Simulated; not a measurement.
Reactions of Cl$_{3}$FSi (`F[Si](Cl)(Cl)Cl`).

Gas-phase electronic energies from the program, PBE0-D4/def2-TZVP geometries. CCSD(T)/CBS is the MP2 limit (def2-TZVPP, def2-QZVPP) plus CCSD(T) − MP2 in def2-TZVPP, frozen cores. This one scheme is used for every species. Elements past krypton have def2 core potentials. For Ga, Sn, Te outer-core shells are correlated without core-valence functions, which leaves a few kJ/mol of doubt a bond. Scalar relativity is left out up to krypton. Each species was taken in one conformer, which may not be the lowest.

```tsv
reaction	CCSD(T)/CBS(def2) (kJ/mol)
`F[Si](Cl)(Cl)Cl` + CH₃NH₂ → `CN[Si](Cl)(Cl)Cl` + H–F	61
`F[Si](Cl)(Cl)Cl` + CH₃OH → `CO[Si](F)(Cl)Cl` + HCl	?
`F[Si](Cl)(Cl)Cl` + H₂Te → `Cl[Si](Cl)(Cl)[TeH]` + H–F	79
`F[Si](Cl)(Cl)Cl` + `S[SiH2]Cl` → `F[Si](Cl)(Cl)S[SiH2]Cl` + HCl	28
`F[Si](Cl)(Cl)Cl` + `[Cl][SnH3]` → `[Cl][SnH2][Si](Cl)(Cl)Cl` + H–F	110
`F[Si](Cl)(Cl)Cl` + `C#[C][GaH][Cl]` → `C#C[Si](F)(Cl)Cl` + `[Cl][GaH][Cl]`	?
```

Q: Fill in the missing values. (Estimate.)

A: The calculation gave: `F[Si](Cl)(Cl)Cl` + CH₃OH → `CO[Si](F)(Cl)Cl` + HCl: -24.6 kJ/mol; `F[Si](Cl)(Cl)Cl` + `C#[C][GaH][Cl]` → `C#C[Si](F)(Cl)Cl` + `[Cl][GaH][Cl]`: -25.0 kJ/mol.

Largest T1 diagnostic: 0.013, for `C#[C][GaH][Cl]`.

Wall-clock times of runs on species here: PBE0-D4/def2-TZVP vibrational analysis (14 runs), 1.2 s to 2 min each. They ran on 2 to 8 threads of Arm Neoverse V2 or Intel Xeon Platinum 8488C (where recorded). Some shared hosts; development build.
